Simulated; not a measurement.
Reactions of `O[SiH2]N[SiH](O)F`.

Calculated with an electronic-structure code (gas phase, PBE0-D4/def2-TZVP geometries, no zero-point term in ΔE). CCSD(T)/CBS is the MP2 limit (def2-TZVPP, def2-QZVPP) plus CCSD(T) − MP2 in def2-TZVPP, frozen cores. This one scheme is used for every species. For Br, Ge outer-core shells are correlated without core-valence functions, which leaves a few kJ/mol of doubt a bond. Scalar relativity is left out up to krypton. One conformer a species, not always the lowest. Close contacts that the SMILES don't draw, and that count in the energies: S···B 2.24 Å in `CBC(C)=S`.

Q: Order these by ΔE at CCSD(T)/CBS, lowest first. (An estimate is asked.)
A. `O[SiH2]N[SiH](O)F` + `N[C](O)(F)[GeH3]` → `NC(O)(F)[SiH2]O` + `O[SiH](F)[NH][GeH3]`
B. `O[SiH2]N[SiH](O)F` + `C#C[SiH3]` → `C#C[SiH2]O` + `O[SiH](F)N[SiH3]`
C. `O[SiH2]N[SiH](O)F` + `CBr` → `O[SiH2]CBr` + `N[SiH](O)F`
D. `O[SiH2]N[SiH](O)F` + `F[Si]1(Cl)[CH2][AlH]1` → `O[Si@H](F)N[Si@H](O)Cl` + `F[SiH]1[CH2][AlH]1`
E. `O[SiH2]N[SiH](O)F` + `[OH][AlH2]` → `O[SiH2][O][AlH2]` + `N[SiH](O)F`
F. `O[SiH2]N[SiH](O)F` + `CBC(C)=S` → `C[Si@H](O)N[Si@@H](O)F` + `CBC=S`
G. `O[SiH2]N[SiH](O)F` + `BSC=C` → `O[SiH](F)N[SiH3]` + `C=CSBO`

A: E (-0.61 eV), F (-0.25 eV), D (-0.13 eV), G (+0.05 eV), B (+0.17 eV), A (+0.50 eV), C (+0.75 eV).

Largest T1 diagnostic: 0.019, for `CBC=S`.

Wall times of runs on species here: PBE0-D4/def2-TZVP vibrational analysis (12 runs), 22 s to 3.3 min each. They ran on 2 to 4 threads of various AMD EPYC, Arm Neoverse and Intel Xeon processors (where recorded), plus one NVIDIA H100 GPU for one of the runs. Some shared hosts and GPUs; development build.
